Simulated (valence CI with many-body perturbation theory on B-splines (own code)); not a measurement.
**Hyperfine factors and g values of Mc44+**

Calculated by configuration interaction combined with many-body perturbation theory (CI+MBPT): three valence electrons over a frozen Dirac-Fock core [Xe] 4f14, a basis of 9 s, 9 p, 10 d, 8 f, 5 g, 3 h, 1 i functions for each j, with the one-electron correlation potential Σ1, the two-electron term Σ2, the three-electron term Σ3, Breit, model QED; selected CI, second order for the rest (own B-spline code, finite nucleus).

The last digits are not significant, and no measured levels were compared; by estimate large intervals hold to a few tenths of a per cent, small ones and those within an open d or f shell to about a per cent. The list stops below the first excitations out of the core. Only levels of the ground parity were solved; by the run's estimate the other parity begins above the list, which can be wrong where configurations are misplaced. The start configuration was taken from a lighter ion of the sequence.

A/g_I is the dipole constant over the nuclear g factor μ/I (μ in nuclear magnetons, uniformly magnetised nucleus), B/Q the quadrupole constant per barn. Both hold the static response of the core; the bare values leave it out. Large factors of s and p1/2 electrons are usually good to 5 to 10 %; those of open d and f shells near neutrality can be off by tens of per cent, and small factors of p3/2, d and f electrons come from cancelling terms and can be off by a factor of two or in sign, in half-filled shells by more. B is blank for J = 1/2, where it vanishes, and for nearly pure S terms. Energies count from the lowest level.

Levels are named by their leading jj configuration (3d3/2^4 stands for four electrons in 3d with j = 3/2), which in mixed levels can hold well under half, so a name can repeat and another be missing. Letters in brackets count levels of one name in rising energy.

```
                    Level  E (cm⁻¹)      g  A/g_I (MHz)  A/g_I bare  B/Q (MHz/b)  B/Q bare
          (5d3/2^3) J=3/2         0  0.760        45500       45900       -40100    -37500
(5d3/2^2 5d5/2) J=5/2 [a]    362700  1.064        22300       25100       -22500    -21400
    (5d3/2^2 5d5/2) J=3/2    376670  1.157        15900       19800        -4120     -3720
    (5d3/2^2 5d5/2) J=9/2    392090  1.027        26100       29000        37500     33200
    (5d3/2^2 5d5/2) J=1/2    392200  1.777       -32400      -23800                       
    (5d3/2^2 5d5/2) J=7/2    393040  1.034        25200       28100        15700     13800
(5d3/2^2 5d5/2) J=5/2 [b]    457810  1.204        12400       16700        63200     57400
(5d3/2 5d5/2^2) J=7/2 [a]    749510  1.144        15600       19000        -9700     -9290
    (5d3/2 5d5/2^2) J=9/2    765080  1.133        17400       21000         5860      4360
(5d3/2 5d5/2^2) J=3/2 [a]    775100  1.099        20600       24300       -34000    -31100
    (5d3/2 5d5/2^2) J=1/2    783370  1.551       -18500      -13100                       
(5d3/2 5d5/2^2) J=5/2 [a]    783850  1.341         -615        3850        37300     34000
   (5d3/2 5d5/2^2) J=11/2    790980  1.086        20900       24100        73000     66800
(5d3/2 5d5/2^2) J=7/2 [b]    812170  1.078        22000       25300        16500     15800
(5d3/2 5d5/2^2) J=5/2 [b]    813040  1.073        23000       26500       -13500    -12300
(5d3/2 5d5/2^2) J=3/2 [b]    867730  0.850        40700       42600        50000     46000
```

The run behind this took 77 s (wall time) on one thread of Arm Neoverse V1. The host was shared with other jobs.
